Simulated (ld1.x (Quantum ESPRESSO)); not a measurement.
**An odd input for ld1.x (Quantum ESPRESSO) 7.5 (Bk (Z = 97))**

Command:

```bash
ld1.x < Bk.in > Bk.out
```

Input:

```
&input
   title='Bk', zed=97., rel=1, dft='PZ', iswitch=3,
   config='[Rn] 5f8 6d1 7s2 7p0',
   nld=4, rlderiv=4.55, eminld=-3.0, emaxld=5.0, deld=0.02
 /
 &inputp
   pseudotype=2, tm=.false., rho0=0.02, lloc=1,
   nlcc=.false.,
   file_pseudopw='Bk.UPF', file_wfcaegen='ae.wfc', file_wfcncgen='nc.wfc', file_beta='beta', file_chi='chi'
 /
4
7S  1  0   2.00   0.00  3.45  3.45  0.0
6D  3  2   1.00   0.00  3.70  3.70  0.0
7F  4  3   8.00   0.00  1.05  1.05  0.0
7P  2  1   0.00   0.00  4.20  4.20  0.0
 &test
   configts(1)='5f8 6d1 7s2 7p0'
 /
```

Output:

```
Program LD1 v.7.5

 %%%%%%%%%%%%%%%%%%%%%%%%%%%%%%%%%%%%%%%%%%%%%%%%%%%%%%%%%%%%%%%%%%%%%%%%%%%%%%
     Error in routine ld1_setup (3):
     no all electron for this ps
 %%%%%%%%%%%%%%%%%%%%%%%%%%%%%%%%%%%%%%%%%%%%%%%%%%%%%%%%%%%%%%%%%%%%%%%%%%%%%%

     stopping ...
```

Q: This input was made by a single change from one that runs to its end. What was changed?

A: The change: label 5F replaced by a shell that config does not hold. The program refuses the input: "ld1_setup: no all electron for this ps".
